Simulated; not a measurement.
Geometry (Å), basis def2-TZVPD:
```xyz
5

Ge     0.01491    -0.00173    -0.04324
H     -1.12848    -1.21084    -0.61054
H      0.45516    -0.83933     1.23572
H     -1.09840     0.91412     0.62972
H      1.29463     1.19152     0.12870
```

Output of a run of the program:

```
Functional definition: BHLYP
integrals: 0.02 GiB planned
664 factors; their error is unknown
mean field: 0.31 GiB planned
mean field evaluation 1: about -56579.8011 eV, gradient 1.4e1 eV
mean field evaluation 2: about -56580.0256 eV, gradient 1.5e1 eV
mean field evaluation 4: about -56580.4236 eV, gradient 4.0e-1 eV
mean field evaluation 8: about -56580.8969 eV, gradient 2.2e-1 eV
mean field evaluation 16: about -56580.8970 eV, gradient 1.9e-5 eV
mean field -56580.89699147 eV, -2079.3096125270 hartree, gradient 1.9e-5 eV, S^2 0.762576; 0 other end points of the search recorded, 0 dependent functions left out
the calculation of the forces begins
reference -56580.89715519 eV, -2079.3096185436 hartree; 19, 18 occupied and 71, 72 virtual orbitals, 664 factors
Total energy: -56580.89715519 eV, -2079.3096185436 hartree
Atom 0 at     0.014909    -0.001733    -0.043237 Å, force    -0.135908     0.015800     0.394138 eV/Å
Atom 1 at    -1.128479    -1.210840    -0.610541 Å, force     0.197306     0.177464     0.007670 eV/Å
Atom 2 at     0.455158    -0.839335     1.235720 Å, force    -0.027920     0.083718    -0.180550 eV/Å
Atom 3 at    -1.098405     0.914117     0.629723 Å, force     0.131053    -0.095708    -0.118540 eV/Å
Atom 4 at     1.294630     1.191524     0.128696 Å, force    -0.164531    -0.181274    -0.102718 eV/Å
Dipole moment:     0.033664    -0.003914    -0.097628 e Å
```

Q: Write an input that produces this run.

A: One answer among several that fit: 
Input:
```yaml
crystal:
  periodic: [false, false, false]
  atoms:
    - {symbol: Ge, position_ang: [0.01490925, -0.00173331, -0.04323745]}
    - {symbol: H, position_ang: [-1.12847948, -1.21083991, -0.61054052]}
    - {symbol: H, position_ang: [0.45515795, -0.83933470, 1.23571956]}
    - {symbol: H, position_ang: [-1.09840494, 0.91411704, 0.62972293]}
    - {symbol: H, position_ang: [1.29463033, 1.19152362, 0.12869629]}
basis:
  gaussian:
    orbitals: def2-TZVPD
hamiltonian:
  xc: {name: BHLYP}
total_charge: -1
magnetization: {spin_polarized: true, initial_magnetization: 1}
output: {forces: true}
```
